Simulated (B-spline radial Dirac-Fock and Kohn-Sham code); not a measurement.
## Cf: input and output of one calculation

ΔSCF core binding energies without Breit or QED terms, calculated with a radial finite-basis atomic code. Keys: rel is the Hamiltonian (dirac, or spin-free x2c and nr, where L3 and M5 stand for the whole 2p and 3d shells), method is hf or an exchange,correlation pair (spin-unpolarised, also for the hole states), nuc the nuclear model, radius_factor scales its radius, rmax is the box in bohr, h the logarithmic mesh step, order the B-spline order, points the quadrature points per cell, c_factor scales the speed of light, and damp, ndamp, maxit and tol steer the iteration. The run stops when the commutator error falls below 10·tol·max(1, Z/10), or the numerical noise floor, and the energy has settled to about 1e-8 Ha; the virial ratio is −V/T.

Input (task.json):

```json
{"items": [{"Z": 98, "q": 0, "cfg": [[1, 0, 2], [2, 0, 2], [2, 1, 6], [3, 0, 2], [3, 1, 6], [3, 2, 10], [4, 0, 2], [4, 1, 6], [4, 2, 10], [4, 3, 14], [5, 0, 2], [5, 1, 6], [5, 2, 10], [5, 3, 10], [6, 0, 2], [6, 1, 6], [7, 0, 2]], "A": 251, "rrms": 5.8435, "do": "settings", "holes": ["K", "L3", "M5"],
  "settings": [{"rel": "dirac", "method": "hf", "nuc": "fermi", "radius_factor": 1.0, "rmax": 45.0, "h": 0.3, "order": 8, "points": 10, "c_factor": 0.6236, "maxit": 77, "damp": 0.5, "ndamp": 3, "tol": 1e-08}]}]}
```

Command: `python xray2_run.py task.json out`

Ground-state iterations:

```
iter   energy (Ha)        error
   1   -36953.29537884  3.64e+01
   2   -36961.47232143  1.71e+00
   3   -37013.23814920  7.57e-01
   4   -37017.11759761  3.60e-01
   5   -37006.91865673  3.76e-01
   6   -37012.91663021  4.02e-01
   7   -37016.21184520  2.00e-01
   8   -37017.20954568  9.10e-02
   9   -37017.44784476  3.77e-02
  10   -37017.50451002  1.64e-02
  11   -37017.51733262  3.21e-03
  12   -37017.51807068  4.79e-04
  13   -37017.51809242  8.42e-05
  14   -37017.51809355  4.24e-05
  15   -37017.51809362  4.18e-06
  16   -37017.51809362  8.31e-07
```

The ground state converged in 16 iterations, with total energy -37017.51809 Ha, virial ratio 1.21385 and highest orbital energy -4.23 eV. ΔSCF binding energies: K (1s) 69115.6 eV, L3 (2p3/2) 20496.3 eV, M5 (3d5/2) 4070.7 eV.

Q: One setting is unsound. Which, and why?

A: c_factor makes c so small that Zα exceeds 1, so any numbers that come out have no meaning. With the default settings (Dirac Hartree-Fock): The ground state converged in 11 iterations, with total energy -33059.37724 Ha, virial ratio 1.78841 and highest orbital energy -5.41 eV. ΔSCF binding energies: K (1s) 135861.2 eV, L3 (2p3/2) 19982.0 eV, M5 (3d5/2) 4260.7 eV.
